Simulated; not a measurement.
Results of a calculation; reference values are marked as such.
Polarisability of neutral protactinium, [Rn] 5f2 6d1 7s2, at imaginary frequency. Level of theory: scalar-relativistic Kohn-Sham, LB94 model potential, spin-polarised, spherical densities, finite nucleus; open shells are filled with parallel spins first (spin-orbit coupling, left out, can overturn this in heavy ions); Fermi nuclear charge, rms radius 5.6995 fm (a radial shooting solver on a logarithmic mesh with Libxc functionals). Response by self-consistent Sternheimer equations with the Hartree and adiabatic LDA kernel, the relativistic mass of each level held fixed and spin-orbit coupling left out.

w (hartree)  alpha1(iw) (bohr^3)
0.00266                    121.8
0.0143                     120.7
0.0360                     115.2
0.0697                     101.0
0.118                      78.57
0.186                      54.67
0.280                      35.63
0.413                      22.78
0.605                      14.56
0.892                      9.167
1.35                       5.472
2.12                       2.973
3.59                       1.404
6.94                      0.5128
17.5                      0.1144

Static values: alpha1 = 121.9 bohr^3 (18.06 angstrom^3; uncoupled 231.0). C6 = 1949, triple-dipole C9 = 165700 atomic units. One-pole (London) frequency 4 C6 / (3 alpha1^2) = 0.175 hartree, against 0.221 for minus the highest occupied eigenvalue. Recommended static value: 154 bohr^3 (Schwerdtfeger and Nagle, 2023 table).

Run time: the calculation behind this took 4.9 s of wall time on one thread (processor not recorded).
